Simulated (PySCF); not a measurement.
A series of derivatives of C=C(C)C(F)=C=O

Parent skeleton `[CH2:1]=[C:2]([CH3:3])[C:4]([F:5])=[C:6]=[O:7]`; one hydrogen on atom 1 is replaced by X. Hydrogens on one atom are averaged.

Method: GFN2-xTB geometry, shieldings: GIAO PBE0/pcSseg-1, in PySCF 2.14 (non-relativistic, single conformer, no solvent model, fast rotation and ring inversion assumed for equivalent nuclei).

δ = σ(ref) − σ, references computed at the same level: TMS for ¹³C (σ = 186.93 ppm) and ¹H (σ = 31.72 ppm); ¹⁹F (σ = 170.95 ppm) against CFCl3; H2O for ¹⁷O (σ = 336.08 ppm).

Parent (X = H): C1 114.8, C2 135.8, C3 19.2, C4 130.7, F5 -308.5, C6 264.5, O7 612.0, H(C1) 5.30, H(C3) 1.73 ppm. Effects are Δδ = δ(X) − δ(H), positive for deshielding.

Known members:
```csv
X,C1,C2,C3,C4,F5,C6,O7,H(C1),H(C3)
CN,-19.6,+16.4,-2.9,-1.0,+9.8,-14.8,-24.7,+0.10,+0.36
CHO,+6.1,+16.5,+1.6,-0.6,+18.9,-14.9,-31.9,+1.11,+0.61
```

Four more derivatives gave (Δδ, ppm):
```json
{"compound": "1", "C1": "+13.7", "C2": "-11.9", "C3": "-6.1", "C4": "+2.5", "F5": "-4.7", "C6": "+5.8", "O7": "+15.6", "H(C1)": "+0.75", "H(C3)": "-0.28"}
{"compound": "2", "C1": "+27.5", "C2": "-33.8", "C3": "-10.1", "C4": "+9.7", "F5": "-23.3", "C6": "+23.3", "O7": "+52.9", "H(C1)": "+0.74", "H(C3)": "-0.14"}
{"compound": "3", "C1": "-19.5", "C2": "+14.7", "C3": "+2.1", "C4": "+10.1", "F5": "-30.0", "C6": "+7.8", "O7": "+33.7", "H(C1)": "+0.12", "H(C3)": "+0.48"}
{"compound": "4", "C1": "+2.4", "C2": "-7.2", "C3": "-6.7", "C4": "+3.6", "F5": "-7.3", "C6": "+2.1", "O7": "+10.3", "H(C1)": "+0.66", "H(C3)": "+0.10"}
```

Their substituents are CH2F, Cl, OCH3, ethynyl. Which is which?

Results:

1: X = CH2F (C/C(=C\CF)C(F)=C=O); 2: X = OCH3 (CO/C=C(\C)C(F)=C=O); 3: X = ethynyl (C#C/C=C(/C)C(F)=C=O); 4: X = Cl (C/C(=C\Cl)C(F)=C=O).

Unscaled 19F shifts against computed CFCl3 carry errors that often reach 10 to 50 ppm. Unscaled 17O shifts of doubly bonded oxygen tend to come out too high, by tens of ppm or more. Experimental scales use liquid or dissolved standards, which lie at an offset from isolated H2O (liquid H2O: subtract about 36 ppm).

Timing: 7 timed runs behind this (PBE0/pcSseg-1 NMR shielding; inputs of 12 to 16 atoms) took 20 to 41 s of wall time each (median 26 s), on one thread of Arm Neoverse V1 (where recorded). Some hosts were shared with other jobs.
